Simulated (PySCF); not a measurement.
C₄H₉Cl₂Sn, charge +1, singlet, at a GFN2-xTB geometry (such geometries of metal compounds can be far from the true shape) (all electrons, no relativity); BLYP/STO-3G in PySCF.

This input is right and runs as meant.

Input for PySCF:
```python
from pyscf import gto, scf, dft

mol = gto.M(
    atom='''
Sn    0.395545    0.399773    0.527872
C    -0.191902   -1.693886   -0.668961
C    -0.812247   -1.371258   -1.964910
C    -1.220188   -2.732791   -2.621328
C    -2.462903   -3.353755   -2.011978
H     0.785434   -2.175533   -0.715809
H    -0.849993   -2.140077    0.076823
H    -1.718189   -0.769077   -1.862730
H    -0.112006   -0.871065   -2.637430
H    -1.411438   -2.497970   -3.670075
H    -0.383388   -3.430924   -2.581052
H    -3.283670   -2.641396   -1.981135
H    -2.289829   -3.737984   -1.010417
H    -2.774946   -4.192195   -2.631241
Cl    1.486253    0.997226    2.513820
Cl   -0.287181    2.377933   -0.500729
''',
    basis='sto-3g',
    charge=1,
    spin=0,
    verbose=4,
)

mf = dft.RKS(mol)
mf.xc = 'blyp'
mf.kernel()
```

It converges to -7031.18883 Eh.

Edit:
```diff
     atom='''
-Sn    0.395545    0.399773    0.527872
-C    -0.191902   -1.693886   -0.668961
-C    -0.812247   -1.371258   -1.964910
-C    -1.220188   -2.732791   -2.621328
-C    -2.462903   -3.353755   -2.011978
-H     0.785434   -2.175533   -0.715809
-H    -0.849993   -2.140077    0.076823
-H    -1.718189   -0.769077   -1.862730
-H    -0.112006   -0.871065   -2.637430
-H    -1.411438   -2.497970   -3.670075
-H    -0.383388   -3.430924   -2.581052
-H    -3.283670   -2.641396   -1.981135
-H    -2.289829   -3.737984   -1.010417
-H    -2.774946   -4.192195   -2.631241
-Cl    1.486253    0.997226    2.513820
-Cl   -0.287181    2.377933   -0.500729
+Sn    0.39554483    0.39977329    0.52787154
+C    -0.19190170   -1.69388635   -0.66896118
+C    -0.81224713   -1.37125791   -1.96491012
+C    -1.22018801   -2.73279061   -2.62132825
+C    -2.46290253   -3.35375468   -2.01197773
+H     0.78543419   -2.17553348   -0.71580945
+H    -0.84999327   -2.14007697    0.07682266
+H    -1.71818905   -0.76907726   -1.86272958
+H    -0.11200606   -0.87106511   -2.63743043
+H    -1.41143827   -2.49797001   -3.67007541
+H    -0.38338849   -3.43092392   -2.58105187
+H    -3.28367026   -2.64139647   -1.98113503
+H    -2.28982876   -3.73798406   -1.01041668
+H    -2.77494607   -4.19219484   -2.63124139
+Cl    1,48625305    0.99722580    2.51382037
+Cl   -0.28718122    2.37793270   -0.50072898
 ''',
```

Q: Predict the outcome of the edited job.

A: A coordinate of atom 15 has a decimal comma. The run doesn't converge: `SCF not converged.`.

Edit:
```diff
 mf.xc = 'blyp'
+mf.max_cycles = 200
+mf.conv_tol = 1e-2
 mf.kernel()
```

Q: Predict the outcome of the edited job.

A: mf.max_cycles is no attribute (max_cycle is), and conv_tol is loose. The run ends without an error, but with the wrong result: -7031.18653 Eh against -7031.18883 Eh for the correct input (1.44 kcal/mol).

Edit:
```diff
 mf.xc = 'blyp'
+mf.max_cycle = 4
 mf.kernel()
```

Q: Predict the outcome of the edited job.

A: max_cycle is too small for the SCF. The run doesn't converge: `SCF not converged.`.

Edit:
```diff
     atom='''
-Sn    0.395545    0.399773    0.527872
-C    -0.191902   -1.693886   -0.668961
-C    -0.812247   -1.371258   -1.964910
-C    -1.220188   -2.732791   -2.621328
-C    -2.462903   -3.353755   -2.011978
-H     0.785434   -2.175533   -0.715809
-H    -0.849993   -2.140077    0.076823
-H    -1.718189   -0.769077   -1.862730
-H    -0.112006   -0.871065   -2.637430
-H    -1.411438   -2.497970   -3.670075
-H    -0.383388   -3.430924   -2.581052
-H    -3.283670   -2.641396   -1.981135
-H    -2.289829   -3.737984   -1.010417
-H    -2.774946   -4.192195   -2.631241
-Cl    1.486253    0.997226    2.513820
-Cl   -0.287181    2.377933   -0.500729
+Sn    0.39554483    0.39977329    0.52787154
+C    -0.19190170   -1.69388635   -0.66896118
+C    -0.81224713   -1.37125791   -1.96491012
+C    -1.22018801   -2.73279061   -2.62132825
+C    -2.46290253   -3.35375468   -2.01197773
+H     0.78543419   -2.17553348   -0.71580945
+H    -0.84999327   -2.14007697    0.07682266
+H    -1.71818905   -0.76907726   -1.86272958
+H    -0.11200606   -0.87106511   -2.63743043
+H    -1.30625063   -2.62712134   -3.09326447
+H    -0.38338849   -3.43092392   -2.58105187
+H    -3.28367026   -2.64139647   -1.98113503
+H    -2.28982876   -3.73798406   -1.01041668
+H    -2.77494607   -4.19219484   -2.63124139
+Cl    1.48625305    0.99722580    2.51382037
+Cl   -0.28718122    2.37793270   -0.50072898
 ''',
```

Q: Predict the outcome of the edited job.

A: Atom 10 was placed far too close to atom 4. The run ends without an error, but with the wrong result: -7030.08717 Eh against -7031.18883 Eh for the correct input (691.3 kcal/mol). Signs: nuclear repulsion 900.40 Eh in place of 895.25 Eh.
